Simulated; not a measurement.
Neutral tellurium, 52 electrons, occupied as [Kr] 4d10 5s2 5p4.

Calculated with a radial shooting solver on a logarithmic mesh with Libxc functionals: Dirac Kohn-Sham, exchange-only PBE, spin-unpolarised, spherical densities, finite nucleus; open shells fill j = l - 1/2 first; Fermi nuclear charge, rms radius 4.7423 fm.

Energy parts (hartree):
| part | energy |
|---|---|
| total | -6793.84377 |
| kinetic | 7187.11901 |
| electron-nucleus | -16508.71615 |
| Hartree | 2700.99702 |
| exchange | -173.24364 |

Orbitals (lengths in bohr, moments of r in powers of bohr; r(max) is where P^2 peaks):
orbital,occ.,eigenvalue (hartree),r(max)
1s1/2,2,-1161.448,0.01793
2s1/2,2,-178.0133,0.1015
2p1/2,2,-166.7915,0.07794
2p3/2,4,-156.7029,0.08265
3s1/2,2,-35.38059,0.2928
3p1/2,2,-30.76600,0.2792
3p3/2,4,-28.88601,0.2898
3d3/2,4,-20.74383,0.2361
3d5/2,6,-20.35065,0.2391
4s1/2,2,-5.98524,0.7014
4p1/2,2,-4.39960,0.7216
4p3/2,4,-4.04231,0.7460
4d3/2,4,-1.51471,0.8060
4d5/2,6,-1.46084,0.8149
5s1/2,2,-0.51806,1.794
5p1/2,2,-0.20497,2.110
5p3/2,2,-0.17671,2.210

The highest occupied level is 5p3/2 at -4.809 eV. The density falls to 0.001 e/bohr^3 at r = 4.67 bohr. Summed over all electrons, <r^2> = 63.65 bohr^2, which gives a Langevin (diamagnetic) susceptibility term of -50.4 x 10^-6 cm^3/mol. The electron density at the nucleus is 2.28e+05 e/bohr^3. For comparison, the ionisation energy in NIST's Atomic Spectra Database is 9.010 eV (measured). In exact Kohn-Sham theory the highest level is minus the ionisation energy, but local and semilocal functionals leave it too shallow, through self-interaction and a potential that decays too fast; potentials with the right tail come closer.

Beside tabulated values, note that spin-unpolarised runs miss the spin-polarisation part of the exchange energy of open shells.

The calculation behind this took 0.12 s of wall time on one thread (processor not recorded).
